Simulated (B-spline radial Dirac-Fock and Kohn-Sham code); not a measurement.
## Kohn-Sham estimates against Dirac-Fock for the levels of U⁺

System: the U⁺ ion, 1s2 2s2 2p6 3s2 3p6 3d10 4s2 4p6 4d10 4f14 5s2 5p6 5d10 5f3 6s2 6p6 7s2.

The density-functional columns are spherical, spin-unpolarised Dirac-Kohn-Sham results without Breit or QED terms: −ε is minus the orbital energy of the initial state and ΔSCF the difference of two total energies. The reference in the last column comes from Dirac-Fock energy differences between relaxed states, corrected for Breit and QED terms. All numbers are from a radial atomic solver, in eV; a selection of levels is shown. The Kohn-Sham columns are given as differences from the reference. For the 1s level of heavy atoms much of the gap between ΔSCF and the reference is the Breit and QED part, -735.9 eV here; for other levels the error of the functional can be larger.

```csv
level,LDA −ε − DF,LDA ΔSCF − DF,PBE −ε − DF,PBE ΔSCF − DF,Dirac-Fock
K (1s),-38.2,+731.3,+46.6,+819.2,115606.3
L1 (2s),-184.9,-37.2,-171.0,-23.8,21778.4
L2 (2p1/2),-111.6,+82.4,-104.6,+89.2,20962.8
L3 (2p3/2),-152.5,-2.2,-149.5,+0.6,17181.1
M1 (3s),-115.4,-70.9,-111.7,-67.3,5571.6
M2 (3p1/2),-90.8,-42.3,-89.1,-40.7,5203.3
M3 (3p3/2),-92.4,-50.9,-91.7,-50.5,4324.3
M4 (3d3/2),-67.6,-17.3,-67.7,-17.5,3744.2
M5 (3d5/2),-70.5,-22.6,-70.7,-22.8,3568.2
N1 (4s),-68.6,-48.8,-66.8,-47.0,1463.2
N2 (4p1/2),-58.0,-38.1,-57.1,-37.2,1296.7
N3 (4p3/2),-56.7,-38.6,-55.7,-37.8,1065.6
N4 (4d3/2),-41.8,-23.7,-41.6,-23.5,799.5
N5 (4d5/2),-41.6,-24.0,-41.4,-23.8,757.0
N6 (4f5/2),-20.4,-2.1,-20.8,-2.4,405.3
N7 (4f7/2),-20.8,-2.7,-21.1,-3.0,394.6
O1 (5s),-25.9,-15.9,-26.1,-16.1,341.7
O2 (5p1/2),-20.0,-10.3,-20.4,-10.7,275.0
O3 (5p3/2),-20.8,-11.9,-20.8,-11.9,221.1
O4 (5d3/2),-9.6,-1.4,-9.7,-1.5,120.4
O5 (5d5/2),-9.6,-1.6,-9.7,-1.7,112.3
"O6,7 (5f)",-3.3,+2.6,-3.5,+2.4,14.07
P1 (6s),-8.3,-2.5,-8.6,-2.8,63.52
P2 (6p1/2),-4.4,+1.1,-4.7,+0.8,41.92
P3 (6p3/2),-4.1,+0.9,-4.3,+0.7,32.58
Q1 (7s),-1.1,+1.8,-1.3,+1.5,11.20
```

Values without a named source are computed, but for edge energies of neutral atoms, which are taken from tables.
